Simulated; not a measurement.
Cost and result for the atomization energy of C2H4F2OSi, SMILES `F[SiH2]C1(F)CO1` (10 atoms, 10 bonds).

```xyz
10

F    -1.812   -0.714   -1.003
Si   -1.372   -0.244    0.459
C     0.481    0.089    0.370
F     0.946    0.707    1.499
C     1.258    0.290   -0.850
O     1.309   -0.924   -0.095
H    -2.094    1.002    0.797
H    -1.653   -1.329    1.423
H     2.147    0.908   -0.774
H     0.790    0.214   -1.827
```

Total charge 0; spin multiplicity 1. All single points use the PBE0-D4/def2-TZVP geometry. It is one conformer, not always the lowest. Program: an electronic-structure code. All runs use 4 threads of an Intel Xeon Platinum 8559C on a shared host. Times are those of one run each, without the atoms' runs, and a repeat can differ threefold. Electronic energies, without spin–orbit coupling; frozen cores. CCSD(T)/CBS adds CCSD(T) − MP2 in def2-TZVPP to the MP2 limit, and its time is that of the two runs behind it. T1 = 0.013. B3LYP takes the VWN-RPA correlation (the form of Gaussian; ORCA's B3LYP/G).

CCSD(T)/CBS is a level of theory with its own doubt, some kJ/mol a heavy atom from the limit and from the frozen cores, so smaller differences don't rank the functionals.

| level | functions | wall time |
| --- | --- | --- |
| LDA (SPW92)/def2-TZVPP | 253 | 0.95 s |
| BLYP-D4/def2-TZVPP | 253 | 1.4 s |
| PBE0-D4/def2-TZVPP | 253 | 1.9 s |
| B3LYP-D4/def2-TZVPP (with forces) | 253 | 2.7 s |
| r2SCAN-D4/def2-TZVPP (with forces) | 253 | 2.8 s |
| B2PLYP/def2-TZVPP | 253 | 3.9 s |
| B97M-V/def2-TZVPP | 253 | 3.9 s |
| PBE-QIDH/def2-TZVPP | 253 | 4 s |
| CCSD(T)/def2-SVP | 108 | 4.4 s |
| ωB97X-V/def2-TZVPP | 253 | 4.5 s |
| MP2/def2-QZVPP | 475 | 15 s |
| CCSD(T)/def2-TZVPP | 253 | 96 s |
| CCSD(T)/CBS(def2) | – | 110 s |

Task: What atomization energy does each give, and how far from CCSD(T)/CBS? (Estimate.)

Result: Computed: 
```tsv
level	atomization (kcal/mol)	difference from CCSD(T)/CBS	per bond
LDA (SPW92)/def2-TZVPP	1090.5	160.7	16.1
BLYP-D4/def2-TZVPP	930.0	0.2	0.0
PBE0-D4/def2-TZVPP	929.8	0.0	0.0
B3LYP-D4/def2-TZVPP (with forces)	924.5	-5.3	-0.5
r2SCAN-D4/def2-TZVPP (with forces)	934.1	4.3	0.4
B2PLYP/def2-TZVPP	918.0	-11.8	-1.2
B97M-V/def2-TZVPP	930.4	0.6	0.1
PBE-QIDH/def2-TZVPP	921.8	-8.0	-0.8
CCSD(T)/def2-SVP	870.9	-58.9	-5.9
ωB97X-V/def2-TZVPP	934.7	4.9	0.5
MP2/def2-QZVPP	948.5	18.7	1.9
CCSD(T)/def2-TZVPP	902.5	-27.3	-2.7
CCSD(T)/CBS(def2)	929.8	0.0	0.0
```

At CCSD(T), def2-SVP lies −59.0 kcal/mol from the extrapolated value and def2-TZVPP −27.4 kcal/mol: correlation converges slowly with the basis, and small sets miss more of it in the bonded molecule than in its fragments. From BLYP to BHLYP (50 % exact exchange), in def2-TZVPP and without D4, the atomization energy moves by −38.8 kcal/mol: exact exchange takes away binding that semilocal exchange gives to molecules. In def2-TZVPP, CCSD(T) changes the Hartree–Fock value by +251.0 kcal/mol (the triples alone add +17.2 kcal/mol) and MP2 changes it by +280.6 kcal/mol; breaking electron pairs costs correlation energy, which Hartree–Fock lacks.
